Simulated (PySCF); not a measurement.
**Polarisability and C₆ of Po⁻ (polonium, charge -1)**

[Xe] 4f14 5d10 6s2 6p5, 2P determinant. Calculation: PySCF 2.14, in aug-cc-pVQZ-PP with ECP60MDF (7s7p5d3f2g, 92 functions); scalar relativity through the core potential. Coupled (time-dependent) response in atomic units; α is the mean over directions.

```tsv
method	mean α (bohr³)	α xx, yy, zz	C₆ (like pair)	S(−4)
UHF	99.89	79.45, 110.1, 110.1	1643	3257
PBE0	112.0	88.56, 123.7, 123.7	1894	4347
```

S(−4) is the Cauchy moment in α(ω) = α(0) + S(−4) ω² + …

Spin-orbit coupling is absent.

α(iu) at UHF:

| u (hartree) | α(iu) (bohr³) |
| --- | --- |
| 0 | 99.89 |
| 0.0500 | 92.72 |
| 0.100 | 78.17 |
| 0.200 | 52.39 |
| 0.300 | 36.22 |
| 0.500 | 20.06 |
| 0.750 | 11.71 |
| 1.00 | 7.839 |
| 1.50 | 4.418 |
| 2.00 | 2.929 |
| 3.00 | 1.605 |
| 5.00 | 0.7008 |

A single London oscillator, α(iu) = α/(1 + u²/ω²), gives C₆ = (3/4) ω α². Matching the computed C₆ needs ω = 4 × 1643 / (3 × 99.89²) = 0.220 hartree.

For an ion, C₆ is the dispersion term alone; charge-induced terms of lower order in 1/R come first.

The components differ because the open shell of this determinant is not spherical; for a pure term their mean is the scalar polarisability.

Energies and moments cover only the electrons outside the core potential. Spin-orbit coupling, absent here, splits the open shell strongly.
